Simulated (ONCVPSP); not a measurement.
## Plane-wave convergence, ONCV potential for californium (Cf)

ONCVPSP 4.0.1 input, shortened (lines: element, Z, core and valence counts, functional; n l f; lmax; l rc ep ncon nbas qcut; lloc lpopt rc5 dvloc0; l nproj debl; icmod fcfact rcfact), LDA (Perdew-Zunger), scalar-relativistic:

```
  Cf 98.00   12    6        3      upf
    1    0    2.00
    2    0    2.00
    2    1    6.00
    3    0    2.00
    3    1    6.00
    3    2   10.00
    4    0    2.00
    4    1    6.00
    4    2   10.00
    4    3   14.00
    5    0    2.00
    5    1    6.00
    5    2   10.00
    5    3   10.00
    6    0    2.00
    6    1    6.00
    7    0    1.75
    7    1    0.25
    3
    0    1.90    0.00    4    7    4.70
    1    2.90    0.00    3    6    3.80
    2    0.90    0.00    4    8   10.00
    3    0.95    0.00    4    9   12.70
    4    4    0.80    0.00
    0    2    2.20
    1    2    2.10
    2    2    2.40
    3    1    2.50
    2    0.35    1.00
```

In the d channel the program set the typed energies aside and used -4.665, 0.250 Ha.

For each optimised wave give the share of its norm inside rc, the residual kinetic energy above qcut (Ha) and the cutoffs (Ha) for errors of 10, 1, 0.1 and 0.01 mHa per electron.

| wave | norm inside rc | residual KE | 10 mHa | 1 mHa | 0.1 mHa | 0.01 mHa |
| --- | --- | --- | --- | --- | --- | --- |
| 6s | 0.916 | 1.7e-03 | 8.5 | 15.6 | 33.3 | 46.8 |
| 7s | 0.045 | 6.9e-04 | 6.3 | 10.6 | 21.4 | 40.2 |
| 6p | 0.968 | 2.2e-05 | 4.4 | 5.6 | 6.8 | 9.4 |
| 7p | 0.041 | 2.4e-06 | 2.8 | 4.4 | 5.6 | 6.8 |
| 5d | 0.715 | 1.9e-03 | 44.1 | 53.9 | 177.6 | 292.7 |
| d projector 2 | 0.045 | 5.3e-04 | 38.6 | 47.9 | 71.0 | 142.3 |
| 5f | 0.392 | 8.6e-04 | 65.2 | 80.2 | 308.0 | 391.6 |

The occupied waves need 80 Ha and 308 Ha for 1 and 0.1 mHa. Note: ghosts flagged at negative energy: s at -337.0 eV, p at -122.5 eV; no localised positive-energy state flagged. A true bound ghost makes a file unfit for plane-wave use.

Timing: the ONCVPSP run behind this needed 7.4 s on one thread (processor not recorded).
